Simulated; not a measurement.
Reaction (formal exchange of groups at a C–Si bond): `F[SiH2]C(F)[SiH3]` + CH₄ → `CC(F)[SiH2]F` + SiH₄

Calculated with an electronic-structure code (gas phase, PBE0-D4/def2-TZVP geometries, no zero-point term in ΔE). CCSD(T)/CBS adds triple-zeta CCSD(T) − MP2 to the extrapolated MP2 energy (def2 sets, frozen cores). This one scheme is used for every species. Functionals use def2-TZVPP. Each species was taken in one conformer, which may not be the lowest.

`F[SiH2]C(F)[SiH3]`:

```xyz
11

F     1.505   -1.128   -1.488
Si    0.900    0.342   -1.299
C    -0.671    0.185   -0.269
F    -1.221    1.483   -0.200
Si   -0.450   -0.492    1.488
H     0.591    0.902   -2.635
H     1.901    1.175   -0.593
H    -1.390   -0.451   -0.802
H     0.528    0.348    2.225
H    -1.755   -0.483    2.196
H     0.062   -1.882    1.377
```

CH₄:

```xyz
5

C     0.000    0.000    0.000
H     0.091   -0.546    0.939
H     0.054    1.071    0.196
H    -0.956   -0.236   -0.467
H     0.811   -0.289   -0.668
```

`CC(F)[SiH2]F`:

Cartesian coordinates in Å:
```
C -1.008 -0.893 0.442
C 0.091 -0.467 -0.504
F 1.112 -1.426 -0.483
Si 0.842 1.221 -0.114
F 1.218 1.283 1.441
H -0.648 -0.924 1.472
H -1.380 -1.884 0.172
H -1.842 -0.189 0.391
H -0.294 -0.443 -1.534
H 2.076 1.443 -0.901
H -0.167 2.278 -0.382
```

SiH₄:

Cartesian coordinates in Å:
```
Si 0.000 0.000 0.000
H -1.466 0.019 -0.232
H 0.331 -1.056 0.989
H 0.436 1.320 0.521
H 0.700 -0.283 -1.279
```

| level | ΔE (kJ/mol) | difference from CCSD(T)/CBS |
| --- | --- | --- |
| ωB97M-V | 21.9 | 0.4 |
| r2SCAN | 23.0 | 1.5 |
| PBE0 | 19.8 | -1.7 |
| MP2/def2-TZVPP | 20.5 | -1.0 |
| SCS-MP2/def2-TZVPP | 18.3 | -3.2 |
| HF/def2-QZVPP | 12.2 | -9.3 |
| MP2/def2-QZVPP | 22.1 | 0.6 |
| SCS-MP2/def2-QZVPP | 19.8 | -1.7 |
| HF/CBS(def2) | 12.2 | -9.3 |
| CCSD/CBS(def2) | 20.3 | -1.2 |
| CCSD(T)/CBS | 21.5 | 0 |

Largest T1 diagnostic among the species: 0.012.

In def2-TZVPP, CCSD(T) changes the Hartree–Fock value by +6.8 kJ/mol (the triples alone add +1.2 kJ/mol) and MP2 changes it by +8.5 kJ/mol. The D4 term adds +3.0 kJ/mol with B3LYP and +1.7 kJ/mol with PBE0; it sums over pairs of atoms, weighted by their polarisabilities, and B3LYP, whose exchange is more repulsive, gets the larger term.

B3LYP here is the variant with VWN-RPA as its local correlation; programs differ in this.

CCSD(T)/CBS has its own doubt, a few kJ/mol and more with outer-core shells, so smaller differences from it don't rank the levels.

Wall times of runs on species here (5 to 11 atoms): PBE0-D4/def2-TZVPP single point (4 runs), 0.25 to 3.3 s each on 2 to 4 threads; B97M-V/def2-TZVPP single point (2 runs), 1 to 2 s each on 2 threads; wB97M-V/def2-TZVPP single point (4 runs), 0.9 to 14 s each on 2 to 4 threads; CCSD(T)/def2-QZVPP single point (2 runs), 4.8 to 12 s each on 2 threads; MP2/def2-QZVPP single point (2 runs), 16 to 34 s each on 4 threads; CCSD(T)/def2-TZVPP single point (4 runs), 0.55 s to 3.3 min each on 2 to 4 threads. They ran on Arm Neoverse V1 or Arm Neoverse V2 (where recorded). Some hosts were shared with other jobs. The program was a development build.
